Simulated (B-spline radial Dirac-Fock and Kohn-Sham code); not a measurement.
**Dipole and non-dipole photoemission parameters of Cm 4d3/2**

System: the free curium atom, configuration 1s2 2s2 2p6 3s2 3p6 3d10 4s2 4p6 4d10 4f14 5s2 5p6 5d10 5f7 6s2 6p6 6d1 7s2; threshold 916.0 eV (tabulated edge). Model: Dirac-Hartree-Slater photoionisation with a Latter tail; cross sections with all multipoles, angular parameters from the dipole term and its interference with E2. Program: a radial finite-basis atomic code.

Input of the calculation (task.json; shells as n, l, electrons):

```json
{"items": [{
  "Z": 96,
  "q": 0,
  "cfg": [[1, 0, 2], [2, 0, 2], [2, 1, 6], [3, 0, 2], [3, 1, 6], [3, 2, 10], [4, 0, 2], [4, 1, 6], [4, 2, 10], [4, 3, 14], [5, 0, 2], [5, 1, 6], [5, 2, 10], [5, 3, 7], [6, 0, 2], [6, 1, 6], [6, 2, 1], [7, 0, 2]],
  "A": 247,
  "rrms": 5.8153,
  "do": "xps",
  "hv": [65.1, 72.3, 73.9, 80, 99.5, 100, 104.0, 144.0, 155.0, 193.0, 200, 317.0, 400, 656.0, 664.0, 708.0, 800, 1000, 1486.9, 1520.0, 1620.0, 3420.0, 4680.0, 6230.0, 6600.0, 6640.0, 8810.0, 12200.0, 13400.0, 15000],
  "edges": {"K": 128241.0, "L1": 24526.0, "L2": 23651.0, "L3": 18970.0, "M1": 6337.0, "M2": 5937.0, "M3": 4838.0, "M4": 4224.0, "M5": 4009.0, "N1": 1684.0, "N2": 1498.0, "N3": 1207.0, "N4": 916.0, "N5": 862.0, "N6": 484.0, "N7": 470.0, "O1": 383.0, "O2": 313.0, "O3": 229.0, "O4": 124.0, "O5": 110.0}
}]}
```

Command: `python xray2_run.py task.json out`

For linearly polarised light dσ/dΩ = σ/(4π) [1 + β P₂(cos θ) + (δ + γ cos²θ) sin θ cos φ], with θ from the polarisation vector and φ the angle between the beam and the projection of the electron momentum on the plane normal to the polarisation.

| hν (eV) | σ (kb) | β | γ | δ |
| --- | --- | --- | --- | --- |
| 1000 | 205 | -0.256 | 0.054 | -0.060 |
| 1486.9 | ? | ? | ? | ? |
| 1520 | 158 | 0.413 | 0.192 | 0.095 |
| 1620 | 147 | 0.525 | 0.192 | 0.069 |
| 3420 | 42.2 | 1.242 | -0.065 | 0.022 |
| 4680 | 21.1 | 1.359 | 0.069 | 0.046 |
| 6230 | 10.5 | 1.410 | 0.335 | 0.070 |
| 6600 | 9.10 | 1.416 | 0.403 | 0.075 |
| 6640 | 8.96 | 1.416 | 0.411 | 0.076 |
| 8810 | 4.20 | 1.421 | 0.808 | 0.102 |
| 12200 | 1.65 | 1.387 | 1.354 | 0.137 |
| 13400 | 1.25 | 1.370 | 1.524 | 0.149 |
| 15000 | 0.887 | 1.347 | 1.734 | 0.165 |

**Question.** Give the values at Al Kα (taken as 1486.9 eV).

**Answer.** σ = 162 kb, β = 0.372, γ = 0.187, δ = 0.105.
